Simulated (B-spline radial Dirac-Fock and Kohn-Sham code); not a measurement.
Np⁸⁺: eigenvalues, ΔSCF and the reference

System: the Np⁸⁺ ion in the configuration [Xe] 4f14 5d10 5f1 6s2 6p4.

The density-functional columns are spherical, spin-unpolarised Dirac-Kohn-Sham results without Breit or QED terms: −ε is minus the orbital energy of the initial state and ΔSCF the difference of two total energies. The reference in the last column comes from multi-electron Dirac-Fock with separately optimised hole states, Breit and Lamb-shift corrections added in first order. All numbers are from a radial atomic solver, in eV; a selection of levels is shown. The Kohn-Sham columns are given as differences from the reference. For the 1s level of heavy atoms much of the gap between ΔSCF and the reference is the Breit and QED part, -764.5 eV here; for other levels the error of the functional can be larger.

```
     level  LDA −ε − DF  LDA ΔSCF − DF  Dirac-Fock
    K (1s)        -27.0         +761.2    118786.4
   L1 (2s)       -189.8          -34.5     22556.1
L2 (2p1/2)       -114.5          +88.4     21723.6
L3 (2p3/2)       -158.0           -0.8     17732.8
   M1 (3s)       -121.5          -71.3      5872.2
M2 (3p1/2)        -96.3          -42.0      5496.2
M3 (3p3/2)        -98.2          -51.3      4566.0
M4 (3d3/2)        -73.2          -17.3      3976.0
M5 (3d5/2)        -76.3          -22.8      3790.9
   N1 (4s)        -74.1          -49.5      1631.4
N2 (4p1/2)        -63.3          -38.5      1460.8
N3 (4p3/2)        -61.8          -39.1      1214.6
N4 (4d3/2)        -46.9          -23.9       942.8
N5 (4d5/2)        -46.6          -24.3       897.7
N6 (4f5/2)        -25.0           -1.9       538.2
N7 (4f7/2)        -25.4           -2.5       526.8
   O1 (5s)        -30.1          -16.0       463.6
O2 (5p1/2)        -23.8          -10.1       394.2
O4 (5d3/2)        -12.1           -0.3       228.9
O5 (5d5/2)        -12.2           -0.6       219.9
 O6,7 (5f)         -6.8           +2.7       111.7
   P1 (6s)         -7.8           +0.4       155.1
 P2,3 (6p)         -5.4           +1.8       122.5
```

Values without a named source are computed, but for edge energies of neutral atoms, which are taken from tables.
